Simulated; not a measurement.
Gd(fmdH)3 (C3H9GdN6). Charge 0, multiplicity 8. Geometry PBE-D4/def2-SVP, basis def2-TZVP.

```csv
run,HOMO (eV),LUMO (eV)
A,-5.91,-0.10
B,-6.12,0.14
C,-5.17,-0.66
D,-4.95,-2.46
E,-5.15,-2.64
```

In the def2 sets Gd takes a core potential; there is no spin–orbit coupling. B3LYP takes the VWN-RPA correlation.

HOMO and LUMO are taken over both spins.

Problem. The runs used B3LYP, LDA (SPW92), PBE, PBE0, r2SCAN. Estimate which is which.

Solution. A B3LYP (20 % exact exchange); B PBE0 (25 % exact exchange); C r2SCAN (0 % exact exchange); D PBE (0 % exact exchange); E LDA (SPW92) (0 % exact exchange). Exact exchange lowers occupied and raises empty levels; among semilocal functionals meta-GGAs tend to open the gap a little, and such runs are hard to tell apart. The gap grows from 2.50 eV (PBE) to 6.26 eV (PBE0).

Cost: 5 timed runs behind this (inputs of 19 atoms) took 14 to 45 s of wall time each (median 39 s), on 4 threads of Arm Neoverse V1. Of these: PBE-D4/def2-TZVP single point, 24 s. The hosts were shared, so the times are rough. The program was a development build.
